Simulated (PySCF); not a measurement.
A GIAO shielding run with PySCF 2.14.0 with density-fitted response routines (density fitting, non-relativistic, gas phase) on SMILES CCC(C[SiH3])C[SiH3], C$_{5}$H$_{16}$Si$_{2}$:

```
$ OMP_NUM_THREADS=1 python probes_run.py task.json out

{"job": {"kind": "nmr", "xc": "PBE0", "basis": "pcSseg-1"}, "charge": 0, "multiplicity": 1}
C     -0.913280    -1.762076    -0.505065
C     -0.158478    -0.549172    -1.034495
C      0.259893     0.469865     0.030874
C     -0.942877     1.124115     0.719439
Si    -2.127451     2.063576    -0.434908
C      1.202791    -0.129370     1.079350
Si     2.792965    -0.917293     0.397102
H     -1.834913    -1.464787    -0.010945
H     -1.171403    -2.424442    -1.328737
H     -0.305261    -2.324440     0.199026
H      0.740804    -0.893000    -1.552966
H     -0.784889    -0.038505    -1.770835
H      0.810947     1.261982    -0.492662
H     -0.561788     1.828207     1.464507
H     -1.491961     0.366963     1.282810
H     -1.352190     2.813743    -1.426725
H     -3.043150     1.148640    -1.121695
H     -2.920907     2.997107     0.368943
H      0.656110    -0.857241     1.682224
H      1.489674     0.670084     1.768335
H      3.731158    -1.100012     1.507537
H      3.387839    -0.030183    -0.605567
H      2.531614    -2.226776    -0.205467
```

Hardware: 1 thread of an Arm Neoverse V2, shared host. The job also computes population analyses, field gradients.

Q: How large is the calculation?

A: 74 electrons, 213 basis functions and 1149 auxiliary functions.

Q: How long does it take, and how much memory does it need?

A: 33 s of wall time, with 12 SCF cycles and 4 response iterations; peak memory 0.96 GiB. Times on a shared host scatter by some tens of per cent.
